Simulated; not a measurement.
Excited configurations of the berkelium ion Bk3+: one electron is placed in a higher orbital outside [Rn] 5f7. The ground configuration is [Rn] 5f8. Method: Dirac Kohn-Sham, PBE, spin-unpolarised, spherical densities, point nucleus; open shells fill j = l - 1/2 first; computed with a radial shooting solver on a logarithmic mesh with Libxc functionals. Excitation = E - E(ground); binding = E(ion) - E, where the ion is the core of charge +4; n* = 4/sqrt(2 binding) in atomic units, and the quantum defect is n - n*.

| outer orbital | excitation (eV) | binding (eV) | n* | quantum defect |
|---|---|---|---|---|
| 6d3/2 | 8.055 | 30.177 | 2.686 | 3.314 |
| 6f5/2 | 24.412 | 13.819 | 3.969 | 2.031 |
| 7s1/2 | 9.078 | 29.153 | 2.733 | 4.267 |
| 7p1/2 | 14.459 | 23.772 | 3.026 | 3.974 |
| 7d3/2 | 23.211 | 15.021 | 3.807 | 3.193 |
| 7f5/2 | 29.135 | 9.097 | 4.892 | 2.108 |

The Delta-SCF ionisation energy is 38.231 eV (NIST Atomic Spectra Database: 36.0 eV, semi-empirical). Self-interaction in the functional shifts the binding energies and quantum defects, so they are the method's values and not measured ones. Spin polarisation and multiplet splitting are left out, so open shells lie too high by an amount that depends on their filling.

Beside tabulated values, note that spin-unpolarised runs miss the spin-polarisation part of the exchange energy of open shells.

Timing: 8 timed runs behind this took 0.11 to 0.13 s of wall time each (median 0.12 s), on one thread (processor not recorded).
